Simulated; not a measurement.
Species: Lr C. Configuration: [He] 2s2.

Method: non-relativistic Kohn-Sham, TPSS, spin-polarised, spherical densities, point nucleus; meta-GGA in the generalised Kohn-Sham scheme; relativity is left out, which matters for an element this heavy; computed with a radial shooting solver on a logarithmic mesh with Libxc functionals.

Energy parts (hartree):
| part | energy |
|---|---|
| total | -13100.8514 |
| kinetic | 13100.7361 |
| electron-nucleus | -26361.1884 |
| Hartree | 244.0008 |
| exchange-correlation | -84.4000 |

Orbitals (lengths in bohr, moments of r in powers of bohr):
orbital,occ.,eigenvalue (hartree),<1/r>
1s,2,-5176.611,102.6
2s,2,-1264.838,25.33

The highest occupied level is 2s at -34418 eV. Summed over all electrons, <r^2> = 0.008724 bohr^2, which gives a Langevin (diamagnetic) susceptibility term of -0.00691 x 10^-6 cm^3/mol. For comparison, the ionisation energy in NIST's Atomic Spectra Database is 43200 eV (theoretical). In exact Kohn-Sham theory the highest level is minus the ionisation energy, but local and semilocal functionals leave it too shallow, through self-interaction and a potential that decays too fast; potentials with the right tail come closer. The density falls to 0.001 e/bohr^3 at r = 0.23 bohr. The electron density at the nucleus is 7.746e+05 e/bohr^3. Virial ratio -V/T = 2.00001.

Empty levels of this run are not shown, since the potential may be unsettled where no density lies.

The calculation behind this needed 0.04 s on one thread (processor not recorded).
